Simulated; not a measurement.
Q: Cn, 112 electrons, occupied as [Rn] 5f14 6d10 7s2 (a chosen configuration; the ground configuration is not known). Method: Dirac Kohn-Sham, PBEsol, spin-unpolarised, spherical densities, finite nucleus; Fermi nuclear charge, rms radius 6.07 fm (estimated from 0.836 A^(1/3) + 0.57 fm); computed with a radial shooting solver on a logarithmic mesh with Libxc functionals.

Spin-orbit splittings of the eigenvalues, e(l+1/2) - e(l-1/2), with zeta = 2 splitting/(2l+1) and mean radii in bohr:

shell  occ.  splitting (eV)  zeta (eV)  <r> j=l-1/2  <r> j=l+1/2
2p        6           10830       7223      0.03122      0.04461
3p        6            2618       1745      0.09864       0.1225
3d       10           447.6      179.0       0.1044       0.1109
4p        6               ?          ?       0.2246       0.2682
4d       10           120.4      48.16       0.2595       0.2711
4f       14           35.40      10.11       0.2504       0.2558
5p        6           213.3      142.2       0.4609       0.5467
5d       10           30.19      12.08       0.5783       0.6041
5f       14           6.319      1.805       0.7032       0.7203
6p        6           43.90      29.27       0.9937        1.232
6d       10           3.184      1.274        1.665        1.825

Estimate the 4p splitting.

A: 745.2 eV (zeta = 496.8 eV).

Timing: the run behind this needed 0.31 s of wall time on one thread (processor not recorded).
